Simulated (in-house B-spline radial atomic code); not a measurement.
Ionisation energies along the 46-electron series, configuration [Kr] 4d10, as differences of self-consistent energies. NIST's values go from ground level to ground level; the uncertainty of those that are theory runs from under 0.1 % in few-electron ions to several per cent in heavy many-electron ones. Computed with an all-electron radial atomic-structure program (B-spline basis): non-relativistic Hartree-Fock, average of the configuration, point nuclei.

This level leaves out relativity, spin-orbit splitting included, which matters for heavy ions.

| ion | configuration after | ionisation energy (eV) | IE/(q+1)² (eV) | -ε less Coulomb ΔSCF (eV) | tabulated value (eV) | tabulated kind | computed minus tabulated (eV) |
| --- | --- | --- | --- | --- | --- | --- | --- |
| Bi37+ | [Kr] 4d9 | 1795.1 | 1.2431 | 1.6842 | 1784 | tabulated theory | 11.1 |
| Po38+ | [Kr] 4d9 | 1876.8 | 1.2339 | 1.6861 | 1865 | tabulated theory | 11.8 |
| At39+ | [Kr] 4d9 | 1960.2 | 1.2251 | 1.688 | 1948 | tabulated theory | 12.2 |
| Rn40+ | [Kr] 4d9 | 2045.3 | 1.2167 | 1.69 | 2033 | tabulated theory | 12.3 |
| Fr41+ | [Kr] 4d9 | 2132.2 | 1.2087 | 1.6919 | 2119 | tabulated theory | 13.2 |
| Ra42+ | [Kr] 4d9 | 2220.7 | 1.201 | 1.6938 | 2208 | tabulated theory | 12.7 |
| Ac43+ | [Kr] 4d9 | 2311.0 | 1.1937 | 1.6956 | 2298 | tabulated theory | 13.0 |
| Th44+ | [Kr] 4d9 | 2403.0 | 1.1867 | 1.6975 | 2390 | tabulated theory | 13.0 |
| Pa45+ | [Kr] 4d9 | 2496.7 | 1.1799 | 1.6993 | 2483 | tabulated theory | 13.7 |
| U46+ | [Kr] 4d9 | 2592.1 | 1.1734 | 1.7011 | 2578 | tabulated theory | 14.1 |
| Np47+ | [Kr] 4d9 | 2689.2 | 1.1672 | 1.7029 | 2675 | tabulated theory | 14.2 |

Run times: 22 timed runs behind this took 0.04 to 0.07 s of wall time each (median 0.05 s), on one thread (processor not recorded).
